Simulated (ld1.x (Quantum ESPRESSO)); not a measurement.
# Pseudopotential generation for Ho (Z = 67): RRKJ, PBE, scalar-relativistic.

ld1.x (Quantum ESPRESSO) 7.5 was run on this input:

```
&input
   title='Ho', zed=67., rel=1, dft='PBE', iswitch=3,
   config='[Xe] 4f10 5d1 6s2 6p0',
   nld=3, rlderiv=4.55, eminld=-2.0, emaxld=5.0, deld=0.02
 /
 &inputp
   pseudotype=2, tm=.false., rho0=0.005, lloc=2,
   nlcc=.false.,
   file_pseudopw='Ho.UPF', file_wfcaegen='ae.wfc', file_wfcncgen='nc.wfc', file_beta='beta', file_chi='chi'
 /
3
6S  1  0   2.00   0.00  3.05  3.05  0.0
6P  2  1   0.00   0.00  4.20  4.20  0.0
5D  3  2   1.00   0.00  2.10  2.10  0.0
 &test
   configts(1)='5d1 6s2 6p0'
 /
```

Command:

```bash
ld1.x < Ho.in > Ho.out
```

The program printed (shortened: banner, matrices, multipoles, cross overlaps and the repeated all-electron block are left out):

```
[... start of the log left out ...]

     normalization and overlap integrals

     s(1S/1S) =  1.000000  <r> =   0.0207  <r2> =    0.0006  r(max) =   0.0132
     s(2S/2S) =  1.000000  <r> =   0.0881  <r2> =    0.0092  r(max) =   0.0749
     s(2P/2P) =  1.000000  <r> =   0.0781  <r2> =    0.0074  r(max) =   0.0605
     s(3S/3S) =  1.000000  <r> =   0.2299  <r2> =    0.0604  r(max) =   0.2113
     s(3P/3P) =  1.000000  <r> =   0.2289  <r2> =    0.0607  r(max) =   0.2086
     s(4S/4S) =  1.000000  <r> =   0.5183  <r2> =    0.3032  r(max) =   0.4821
     s(4P/4P) =  1.000000  <r> =   0.5493  <r2> =    0.3432  r(max) =   0.5068
     s(3D/3D) =  1.000000  <r> =   0.2079  <r2> =    0.0507  r(max) =   0.1687
     s(5S/5S) =  1.000000  <r> =   1.2584  <r2> =    1.7826  r(max) =   1.1278
     s(5P/5P) =  1.000000  <r> =   1.4840  <r2> =    2.5069  r(max) =   1.2780
     s(4D/4D) =  1.000000  <r> =   0.5944  <r2> =    0.4100  r(max) =   0.5196
     s(4F/4F) =  1.000000  <r> =   0.7963  <r2> =    0.8399  r(max) =   0.5196
     s(5D/5D) =  1.000000  <r> =   2.8611  <r2> =   10.3177  r(max) =   1.9066
     s(6S/6S) =  1.000000  <r> =   3.8367  <r2> =   16.7709  r(max) =   3.2635
     s(6P/6P) =  1.000000  <r> =   5.5284  <r2> =   35.4447  r(max) =   4.4607

     ------------------------ End of All-electron run ------------------------

     --------------------- Generating NC pseudopotential ---------------------

      Generating local pot.: lloc=2, matching radius rcloc =   2.1000
     Message from routine compute phi:
     negative determinant

      ld=   0.078836 f2ae  0.274016 faenor  0.307213
           0        1266        1265   99.018567257878956

 %%%%%%%%%%%%%%%%%%%%%%%%%%%%%%%%%%%%%%%%%%%%%%%%%%%%%%%%%%%%%%%%%%%%%%%%%%%%%%
     Error in routine compute_chi (1):
     n is too large
 %%%%%%%%%%%%%%%%%%%%%%%%%%%%%%%%%%%%%%%%%%%%%%%%%%%%%%%%%%%%%%%%%%%%%%%%%%%%%%

     stopping ...
```

The run stopped because the Bessel-function wave could not be built (negative determinant in compute_phi), and the routine for χ then failed on it.

The run took about 0.14 s on one core of a shared server CPU.
